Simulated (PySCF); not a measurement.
## MP2, SCS-MP2 and SOS-MP2 from spin components

System: H$_{3}$BS, singlet, at a GFN2-xTB geometry. Level: MP2/aug-cc-pVDZ run with PySCF. Sums are taken with unrounded values, so a last digit can differ.

The PySCF input:
```python
from pyscf import gto, scf, mp

mol = gto.M(
    atom='''
B    -0.764059   -0.919052    0.151780
H    -0.350209   -1.950626    0.505845
H    -1.894936   -0.733619   -0.064508
S     0.404248    0.370487   -0.047280
H    -0.402527    1.351719   -0.443755
''',
    basis='aug-cc-pvdz',
    charge=0,
    spin=0,
    verbose=4,
    max_memory=1800,
)

mf = scf.RHF(mol)
mf.kernel()

pt = mp.MP2(mf, frozen=6)
pt.kernel()
print('E(MP2) = %.10f' % pt.e_tot)
```

It gave an SCF energy of -423.978586 Eh, a same-spin correlation energy of -0.049984 Eh and an opposite-spin one of -0.184726 Eh.

Task: Work out the MP2, SCS-MP2 (6/5 and 1/3) and SOS-MP2 (1.3 and 0) correlation and total energies.

Result: MP2: -0.184726 + (-0.049984) = -0.234711 Eh, total -424.213296 Eh, as the program printed. SCS-MP2: 1.2 × (-0.184726) + (-0.049984)/3 = -0.238333 Eh, total -424.216919 Eh. SOS-MP2: 1.3 × (-0.184726) = -0.240144 Eh, total -424.218730 Eh. Opposite spins carry 79 % of the MP2 correlation; same-spin pairs are already kept apart by exchange.
